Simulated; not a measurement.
Candidate structures and what became of them. C2H10OSi2, drawn as OCC([SiH3])[SiH3]. Multiplicity 1 throughout.

Start A:

```xyz
15

O      1.9030     0.2117     0.8124
C      0.7611     1.0063     0.6431
C     -0.4420     0.1270     0.2911
Si     0.0348    -1.6873     0.2116
Si    -1.1594     0.6280    -1.3671
H      2.2091     0.3640     1.7440
H      0.9368     1.7554    -0.1625
H      0.5548     1.5499     1.5928
H     -1.2313     0.2530     1.0621
H      1.0353    -1.8873    -0.8475
H     -1.1578    -2.4965    -0.0806
H      0.5995    -2.1055     1.5031
H     -1.5768     2.0368    -1.3140
H     -0.1418     0.4584    -2.4151
H     -2.3255    -0.2139    -1.6733
```
Charge 0, spin multiplicity 1.

Calculation: PBE0/def2-TZVP, restricted.

```tsv
	start	first stationary point	final structure	point group; torsions O1-C2-C3-Si4, H6-O1-C2-C3, Si5-C3-Si4-H10 (°)	ΔE (kcal/mol)
A	torsions set: O1-C2-C3-Si4 = 0 deg, H6-O1-C2-C3 = -120 deg, Si5-C3-Si4-H10 = 60 deg	minimum	same bonds	C1; -46, -63, 80	0.0
B	force-field geometry of the drawing	minimum	same bonds	C1; -50, 173, 82	0.0
C	torsions set: O1-C2-C3-Si4 = -120 deg, H6-O1-C2-C3 = 60 deg, Si5-C3-Si4-H10 = 120 deg	minimum	same bonds	C1; -67, 61, 168	0.5
D	torsions set: O1-C2-C3-Si4 = 0 deg, H6-O1-C2-C3 = 60 deg, Si5-C3-Si4-H10 = 120 deg	minimum	same bonds	C1; -54, 83, 87	1.0
E	torsions set: O1-C2-C3-Si4 = 60 deg, H6-O1-C2-C3 = -60 deg, Si5-C3-Si4-H10 = 60 deg	minimum	same bonds	C1; 77, -64, 76	0.6
```

ΔE is the electronic energy of the final structure above the lowest one found. Bonds are judged by distance (1.2 times the sum of covalent radii, 1.32 for bridging hydrogen, 1.5 where pieces are held stiffly; atoms across a flat four-ring of two O, N, S or halogen bridges, and doubly bridged s-block atoms, are not joined). A few starts can't show that the lowest structure is among them.
